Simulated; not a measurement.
Someone proposes this structure and relaxes it. B2H2, start arrangement: one intended bridge.

```xyz
4

B     -0.0850     0.0000    -1.3001
B     -0.0850     0.0000     0.3799
H     -0.6600     0.0000     1.3804
H      0.8299     0.0000    -0.4601
```
Charge 0, spin multiplicity 1.

Problem. Describe the outcome of relaxing it with frozen-core CCSD(T)/def2-TZVP, restricted.

Solution. After 11 energy evaluations the energy has fallen by 174.0 kJ/mol and the atoms rearrange to a network that is planar, 3 bonds (1 B with 1 neighbour, 1 B with 3 neighbours). Against the start: No longer counted as bonds: B1–H4 (1.24 → 2.60 Å). The end point (C2v): minimum.

Final geometry:
Bond lengths (Å): B1–B2 1.767, B2–H3 1.199, B2–H4 1.199; angles (°): B1–B2–H3 121.2, B1–B2–H4 121.2, H3–B2–H4 117.6.

Another start of this set ends 77.1 kJ/mol lower at this level (B=B; D∞h). The log notes that the restricted HF determinant, a minimum among restricted ones, is lowered by spin polarisation, as is common in HF with low-lying triplets, stretched bonds or diradicals. The multiplicity was held at 1; other spin states were not compared, and one may lie lower. Bonds are judged by distance (1.2 times the sum of covalent radii, 1.32 for bridging hydrogen, 1.5 where pieces are held stiffly; atoms across a flat four-ring of two O, N, S or halogen bridges, and doubly bridged s-block atoms, are not joined).
